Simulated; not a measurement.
`C[O][Al]([OH])[SH]` + `COB(C)Br` → `C[O][Al]([SH])[Br]` + `COB(C)O`  (redistribution)

Calculated with an electronic-structure code (gas phase, PBE0-D4/def2-TZVP geometries, no zero-point term in ΔE). CCSD(T)/CBS is the MP2 limit (def2-TZVPP, def2-QZVPP) plus CCSD(T) − MP2 in def2-TZVPP, frozen cores. Functionals use def2-TZVPP. B3LYP here is the variant with VWN-RPA as its local correlation; programs differ in this. For Br outer-core shells are correlated without core-valence functions, which leaves a few kJ/mol of doubt a bond. Scalar relativity is left out up to krypton. One conformer a species, not always the lowest.

```json
{"level": "B97M-V", "ΔE (kJ/mol)": "-79.2", "difference from CCSD(T)/CBS": "-5.8"}
{"level": "r2SCAN0-D4", "ΔE (kJ/mol)": "-79.9", "difference from CCSD(T)/CBS": "-6.5"}
{"level": "PBE", "ΔE (kJ/mol)": "-73.8", "difference from CCSD(T)/CBS": "-0.4"}
{"level": "revPBE", "ΔE (kJ/mol)": "-72.8", "difference from CCSD(T)/CBS": "0.6"}
{"level": "r2SCAN", "ΔE (kJ/mol)": "-76.0", "difference from CCSD(T)/CBS": "-2.6"}
{"level": "B3LYP", "ΔE (kJ/mol)": "-76.2", "difference from CCSD(T)/CBS": "-2.8"}
{"level": "RPA@PBE/def2-TZVPP", "ΔE (kJ/mol)": "-72.2", "difference from CCSD(T)/CBS": "1.2"}
{"level": "HF/def2-SVP", "ΔE (kJ/mol)": "-106.7", "difference from CCSD(T)/CBS": "-33.3"}
{"level": "CCSD(T)/def2-TZVPP", "ΔE (kJ/mol)": "-74.8", "difference from CCSD(T)/CBS": "-1.4"}
{"level": "SCS-MP2/def2-QZVPP", "ΔE (kJ/mol)": "-71.2", "difference from CCSD(T)/CBS": "2.2"}
{"level": "CCSD(T)/CBS", "ΔE (kJ/mol)": "-73.4", "difference from CCSD(T)/CBS": "0"}
```

Largest T1 diagnostic among the species: 0.012.

From BLYP to BHLYP (50 % exact exchange), in def2-TZVPP and without D4, ΔE moves by −11.1 kJ/mol. In def2-TZVPP, CCSD(T) changes the Hartree–Fock value by +15.9 kJ/mol (the triples alone add +2.2 kJ/mol) and MP2 changes it by +20.2 kJ/mol.

CCSD(T)/CBS has its own doubt, a few kJ/mol and more with outer-core shells, so smaller differences from it don't rank the levels.

Wall-clock times of runs on species here (9 to 12 atoms): PBE0-D4/def2-TZVPP single point (4 runs), 2.2 to 5.5 s each; r2SCAN0-D4/def2-TZVPP single point (4 runs), 3.9 to 10 s each; B97M-V/def2-TZVPP single point (4 runs), 8 to 19 s each; MP2/def2-QZVPP single point (4 runs), 19 to 47 s each; PBE0-D4/def2-TZVP vibrational analysis (4 runs), 2.1 to 5.1 min each; CCSD(T)/def2-TZVPP single point (4 runs), 2.2 to 7.8 min each. They ran on 4 threads of Arm Neoverse V1 (where recorded). Some hosts were shared, so the times are rough. The program was a development build.
